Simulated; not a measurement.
Isolated molecules relaxed with PBE0-D4/def2-TZVP; ΔE leaves out vibrations. CCSD(T)/CBS is the MP2 limit (def2-TZVPP, def2-QZVPP) plus CCSD(T) − MP2 in def2-TZVPP, frozen cores. This one scheme is used for every species. Each species was taken in one conformer, which may not be the lowest.

Consider the cleavage of the B–B bond: `CBB(C)F` + `O=CO` → `CBOC=O` + `CBF`.

| species | SCS-MP2/def2-TZVPP energy (Eh) |
| --- | --- |
| `CBB(C)F` | -229.55573 |
| `O=CO` | -189.46368 |
| `CBOC=O` | -254.09700 |
| `CBF` | -164.97861 |

**Question.** Work out ΔE.

**Answer.** ΔE = (-254.09700) + (-164.97861) − (-229.55573) − (-189.46368) = -0.05620 Eh = -147.6 kJ/mol. CCSD(T)/CBS gives -141.4 kJ/mol.

Largest T1 diagnostic among the species: 0.016.

In def2-TZVPP, CCSD(T) changes the Hartree–Fock value by +10.8 kJ/mol (the triples alone add +0.3 kJ/mol) and MP2 changes it by +6.8 kJ/mol. From PBE to PBE0 (25 % exact exchange), in def2-TZVPP and without D4, ΔE moves by −4.7 kJ/mol.

Wall-clock times of runs on species here: CCSD(T)/def2-QZVPP single point (2 runs), 14 s to 8 min each. They ran on 2 threads of AMD EPYC or AMD EPYC 7R13, plus one NVIDIA H100 GPU for one of the runs. Shared hosts and GPUs; development build.
